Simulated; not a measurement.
The californium ion Cf4+, configuration [Rn] 5f8. Calculated with a radial shooting solver on a logarithmic mesh with Libxc functionals: Dirac Kohn-Sham, PBE, spin-unpolarised, spherical densities, finite nucleus; open shells are shared between the two j in proportion to 2j + 1; Fermi nuclear charge, rms radius 5.84 fm (estimated from 0.836 A^(1/3) + 0.57 fm).

Normalised radial functions P(r) = r R(r) (large component), r in bohr:

```
   r/bohr * 5d5/2, o 5f7/2, + 6d5/2 (the largest magnitude, 1.33, reaches the edge; | marks zero, & curves that meet)
0.0006945                             &
0.0008085                             &
0.0009412                             &
 0.001096                             &
 0.001265                             &
 0.001473                             &
 0.001715                             &
 0.001997                             &
 0.002324                             &
 0.002706                             &
  0.00315                             &
 0.003667                             &
 0.004269                             &
  0.00497                             &
  0.00574                             &
 0.006682                             &
 0.007779                             &
 0.009056                             &
  0.01054                             &
  0.01227                             &
  0.01429                             &*
  0.01663                             &*
  0.01936                             &*
  0.02254                             o+*
  0.02624                             o+ *
  0.03031                             o+ *
  0.03528                             o+   *
  0.04108                             o +   *
  0.04782                             |o+    *
  0.05567                             |o +     *
  0.06481                             | o+      *
  0.07545                             |  o+      *
  0.08783                             |  +o      *
   0.1023                             |  + o   *
    0.119                             | +   &
   0.1375                             |+*     o
     0.16                          * +|         o
   0.1863                    *     +  |          o
   0.2169               *         +   |          o
   0.2525              *         +    |         o
    0.294                *        +   |       o
   0.3422                     *     + |   o
   0.3984                            o|&
   0.4638                      o      |   +      *
   0.5399                 o           |      +            *
   0.6286            o                |       +                 *
   0.7259         o                   |     +                    *
   0.8451        o                    |  +                     *
   0.9838         o                  +|                   *
    1.145           o           +     |             *
    1.333             o    +          |        *
    1.552               + o           |    *
    1.807             +      o        | *
    2.104              +        o     |*
    2.449               +         o   *
    2.851                  +        o *
    3.293                     +      o*
    3.833                        +   o*
    4.462                          +  &
    5.195                            +&
    6.048                             &
     7.04                             &
```

5d5/2: eigenvalue -167.68 eV, 2 radial nodes at r = 0.146, 0.391 bohr, <r> = 0.782 bohr, 90 % of the charge inside 1.13 bohr. 5f7/2: eigenvalue -47.766 eV, 1 radial node at r = 0.387 bohr, <r> = 1.10 bohr, 90 % of the charge inside 1.72 bohr. 6d5/2 (empty): eigenvalue -34.185 eV, 3 radial nodes at r = 0.145, 0.379, 0.943 bohr, <r> = 2.19 bohr, 90 % of the charge inside 3.19 bohr.

Run time: the calculation behind this took 0.23 s on one thread (processor not recorded).
